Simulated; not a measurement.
Starting geometry of a relaxation: SiGeH4, start arrangement: two intended bridges, folded.

```xyz
6

Si    -0.1244    -0.1631    -1.1700
Ge    -0.1244    -0.1631     1.1400
H     -0.1244    -0.1631    -2.5900
H     -0.1244    -0.1631     2.6500
H      0.8845    -0.1631    -0.0150
H     -0.3867     0.8155    -0.0150
```
Charge 0, spin multiplicity 1.

Q: Does this structure survive relaxation with PBE/def2-TZVP, restricted, and what comes out?

A: After 28 energy evaluations the energy has fallen by 4.65 eV and the atoms rearrange to a network that is three-dimensional, 5 bonds (1 Ge with 2 neighbours, 1 Si with 4 neighbours), SMILES [SiH3][GeH]. Against the start: No longer counted as bonds: Ge2–H5 (1.53 → 3.38 Å), Ge2–H6 (1.54 → 3.17 Å). The end point (C1): minimum.

Final geometry:
```xyz
6

Si     0.2620     0.1057    -0.5347
Ge     0.3400    -0.2211     1.9046
H     -0.4706    -0.9511    -1.3078
H     -1.2124    -0.6417     1.8151
H      1.5945     0.3186    -1.1871
H     -0.5133     1.3897    -0.6901
```

Bonds are judged by distance (1.2 times the sum of covalent radii, 1.32 for bridging hydrogen, 1.5 where pieces are held stiffly; atoms across a flat four-ring of two O, N, S or halogen bridges, and doubly bridged s-block atoms, are not joined).
